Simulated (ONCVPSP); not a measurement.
**americium (Am): ONCV pseudisation with LDA (Perdew-Zunger), scalar-relativistic reference atom.**

```
Element                 : Am
Generator               : ONCVPSP 4.0.1
Type                    : optimised norm-conserving Vanderbilt (ONCV)
Functional              : LDA (Perdew-Zunger)
Relativity              : scalar-relativistic
Frozen core             : [Xe] 4f14 5d10
Valence charge          : 17
Reference configuration : 5f6 6s2 6p6 6d1 7s2
Partial waves           : 6s+7s: rc 2.05 bohr, ncon 4, nbas 7, qcut 5.1 1/bohr, 2 projectors; 6p: rc 2.25 bohr, ncon 4, nbas 8, qcut 7.1 1/bohr, 3 projectors, debl 4 Ha; 6d: rc 2.80 bohr, ncon 4, nbas 8, qcut 4.1 1/bohr, 2 projectors, debl 1.6 Ha; 5f: rc 1.85 bohr, ncon 4, nbas 8, qcut 9.5 1/bohr, 2 projectors, debl 3.7 Ha
Local potential         : polynomial inside 1.85 bohr (lpopt 5, dvloc0 4 Ha)
Core correction         : Teter function, fcfact 4.75, rcfact 1.7
```

Poles of the logarithmic derivatives, all-electron (AE) and pseudo (PS). s: poles at -1.6 (AE) and -1.6, 4.8 (PS) Ha. p: poles at -0.4 (AE) and -0.4 (PS) Ha. d: poles at 0.5, 3.9 (AE) and 0.5, 3.8 (PS) Ha. f: poles at 0.2 (AE) and 0.2 (PS) Ha. Test radii: s 2.08, p 2.28, d 2.83, f 1.88 bohr.

- Cutoffs needed: 36 Ha and 40 Ha (the cutoffs (Ha) at which the residual kinetic energy of the hardest occupied pseudo-wave falls to 1 and 0.1 mHa per electron)
- Ghost test: no bound ghost flagged; no localised positive-energy state flagged
- Largest excitation error: -37 meV (all-electron minus pseudo) for 5f7 6s2 6p6 6d0 7s2, out of 4 test configurations
- rms error of d²Exc/dni dnj: 4.88 mHa without and 2.05 mHa with the model core

Run time: the ONCVPSP run behind this took 6.3 s of wall time on one thread (processor not recorded). Command: `oncvpsp.x < Am.dat > Am.out`.
